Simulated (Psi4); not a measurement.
hydrogen chloride (HCl), singlet (typed; the unrestricted solution is spin-contaminated), geometry from GFN2-xTB, with bond 2-1 at 1.5 times its length.

Input for Psi4:
```
memory 2 GB

molecule mol {
0 1
  Cl   -0.000000   -0.000000   -0.070946
  H     0.000000    0.000000    1.844586
}

set basis aug-cc-pvdz
set reference uhf
set stability_analysis follow
set scf_type pk

energy('scf')
print_variables()
```

Problem. What does this run give for the total energy, nuclear repulsion energy, <S^2>, number of basis functions, dipole moment?

Solution. 
```yaml
total_energy: -460.0002 Eh
nuclear_repulsion_energy: 4.6964 Eh
"<S^2>": 0.463
number_of_basis_functions: 36
dipole_moment: 1.21 D
```
